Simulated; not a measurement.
A set of 12 reactions (group exchange), with CCSD(T)/CBS values in kJ/mol:

```
                                                                      reaction      ΔE
           `[SH][Sn]([SH])([SH])[SH]` + CH₃NH₂ → `[SH][SnH]([SH])[SH]` + `NCS`   119.2
                          `[BH2][SnH2][OH]` + SiH₄ → `[BH2][SnH2][SiH3]` + H₂O   -19.2
                `B[CH]([AlH2])BN` + `C[SiH2]F` → `F[SiH2][CH2][AlH2]` + `BCBN`    43.0
        `[OH][Ga]([SH])[SiH2]F` + `S=CS` → `[OH][Ga]([SH])[SH]` + `F[SiH2]C=S`   -88.5
                `N[BH][GeH]([OH])[F]` + `NCN` → `N[CH2][GeH]([OH])[F]` + `NBN`  -127.6
`[GeH3][CH]1O[SiH2]O1` + `C#[C][GeH3]` → `[GeH3][C]#[C][GeH3]` + `C1O[SiH2]O1`   -47.4
                                     `FC([SiH3])Br` + `CF` → `FCC(F)Br` + SiH₄     4.4
                                    `FB(F)S` + `CC1CO1` → `FB(F)C1CO1` + CH₃SH    84.1
                      `SC[TeH]` + `C[CH2][AlH2]` → `[AlH2][CH2]C[TeH]` + CH₃SH    -8.3
                                     `FB(F)C1CC1` + `C#N` → `N#CC1CC1` + `FBF`    26.5
                `C[C](=N)[InH][Cl]` + `C[SeH]` → `CC(=N)C[SeH]` + `[Cl][InH2]`     5.5
           `[Cl][AlH][GeH3]` + `CC1(C)CC1` → `[CH3][GeH2][AlH][Cl]` + `CC1CC1`   -15.8
```

Calculated with an electronic-structure code (gas phase, PBE0-D4/def2-TZVP geometries, no zero-point term in ΔE). CCSD(T)/CBS adds triple-zeta CCSD(T) − MP2 to the extrapolated MP2 energy (def2 sets, frozen cores). This one scheme is used for every species. Functionals use def2-TZVPP. B3LYP here is the variant with VWN-RPA as its local correlation; programs differ in this. Elements past krypton have def2 core potentials. For Br, Ga, Ge, In, Se, Sn, Te outer-core shells are correlated without core-valence functions, which leaves a few kJ/mol of doubt a bond. Scalar relativity is left out up to krypton. Each species was taken in one conformer, which may not be the lowest.

Question: Give the mean, mean absolute and largest difference (level minus CCSD(T)/CBS, kJ/mol) for: r2SCAN-D4, B3LYP-D4, B2PLYP, r2SCAN, PBE0, HF/def2-TZVPP, MP2/def2-TZVPP, SCS-MP2/def2-TZVPP, CCSD/def2-TZVPP, CCSD(T)/def2-TZVPP, MP2/def2-QZVPP, SCS-MP2/def2-QZVPP, HF/CBS(def2), MP2/CBS(def2). (An estimate is asked.)

Answer: the program gave:
```tsv
level	mean	mean absolute	largest
r2SCAN-D4	2.4	3.8	20.8
B3LYP-D4	1.6	3.5	18.9
B2PLYP	0.1	3.7	9.9
r2SCAN	2.3	4.1	20.9
PBE0	0.1	5.7	21.0
HF/def2-TZVPP	-7.6	11.1	-26.7
MP2/def2-TZVPP	-1.2	3.2	-7.6
SCS-MP2/def2-TZVPP	-1.6	3.9	11.4
CCSD/def2-TZVPP	-2.6	3.3	-5.9
CCSD(T)/def2-TZVPP	-1.1	2.0	-4.8
MP2/def2-QZVPP	-0.5	2.8	-8.0
SCS-MP2/def2-QZVPP	-1.2	3.3	10.4
HF/CBS(def2)	-7.5	11.3	-26.6
MP2/CBS(def2)	-0.1	2.9	-8.1
```

The largest T1 diagnostic in the set is 0.018, for `S=CS` (customary mark 0.02).

CCSD(T)/CBS is a level of theory with its own doubt, and the functionals carry their triple-zeta basis error, so these figures describe this set and don't rank the functionals.

Wall-clock times of runs on species here (3 to 15 atoms): PBE0-D4/def2-TZVPP single point (46 runs), 0.2 to 10 s each on 2 to 4 threads, plus one NVIDIA H100 GPU for one of the runs; r2SCAN-D4/def2-TZVPP single point (46 runs), 0.45 to 8.5 s each on 2 to 4 threads, plus one NVIDIA H100 GPU for one of the runs; PBE0-D4/def2-TZVP relaxation (46 runs), 0.8 s to 3 min each on 2 to 4 threads, plus one NVIDIA H100 GPU for one of the runs; PBE0-D4/def2-TZVP vibrational analysis (38 runs), 0.8 s to 3.6 min each on 2 to 4 threads, plus one NVIDIA H100 GPU for one of the runs. They ran on various AMD EPYC, Arm Neoverse and Intel Xeon processors (where recorded). Some hosts and some GPUs were shared, and the program was a development build.
